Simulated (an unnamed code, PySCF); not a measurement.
Energy difference R1 + R2 → P1, each structure at its B3LYP-D3(BJ)/def2-TZVP stationary point, reached from a drawn start (curvature not checked).
P1, C2H4O (SMILES C#C.O) (charge 0, multiplicity 1):
```xyz
7

O      0.60695     0.04707    -1.97299
H      0.30571     0.82095    -2.46061
H      0.32240    -0.71314    -2.49118
H      0.17170     0.00022     0.13544
C     -0.13394    -0.02468     1.16013
C     -0.48334    -0.05276     2.30608
H     -0.78948    -0.07765     3.32313
```
R1: C2H2 (SMILES C#C), charge 0, multiplicity 1.
R2, H2O (SMILES O) (charge 0, multiplicity 1):
```xyz
3

O      0.00000     0.00000     0.38961
H      0.00000     0.76499    -0.19486
H      0.00000    -0.76499    -0.19486
```

```tsv
level	reaction energy (kcal/mol)	minus MP2/CBS(aug-cc-pVTZ, aug-cc-pVQZ) + ΔCCSD(T)/aug-cc-pVTZ
PBE/def2-TZVPPD	-2.68	0.18
r2SCAN-D4/def2-TZVPPD	-2.75	0.12
B97M-V/def2-TZVPPD	-2.87	0.00
B3LYP-D4/def2-TZVPPD	-2.83	0.04
PBE0/def2-TZVPPD	-2.69	0.18
PBE0-D3(BJ)/def2-TZVPPD	-3.07	-0.21
BHLYP-D3(BJ)/def2-TZVPPD	-3.12	-0.25
BHLYP-D4/def2-TZVPPD	-3.07	-0.20
B2PLYP-D4/def2-TZVPPD	-2.85	0.02
SCS-MP2/aug-cc-pVDZ	-3.27	-0.40
SCS-MP2/aug-cc-pVTZ	-2.79	0.08
CCSD(T)/aug-cc-pVDZ	-3.65	-0.78
CCSD(T)/aug-cc-pVTZ	-3.17	-0.30
MP2/CBS(aug-cc-pVTZ, aug-cc-pVQZ) + ΔCCSD(T)/aug-cc-pVTZ	-2.87	0.00
```

 The comparison column counts from a level with limits of its own.

P less R. No zero-point or thermal terms. One arrangement of each flexible species, with no search for the lowest. No counterpoise correction.

Frozen-core correlation throughout. CBS: X⁻³ extrapolation of the correlation energy, Hartree–Fock from the larger set.

The values were computed with the unnamed code (Gaussian basis) for Hartree–Fock, density functionals and correlated methods; PySCF for the D3/D4 terms. Each number belongs to the level named beside it.

The unnamed code is a first-principles code.
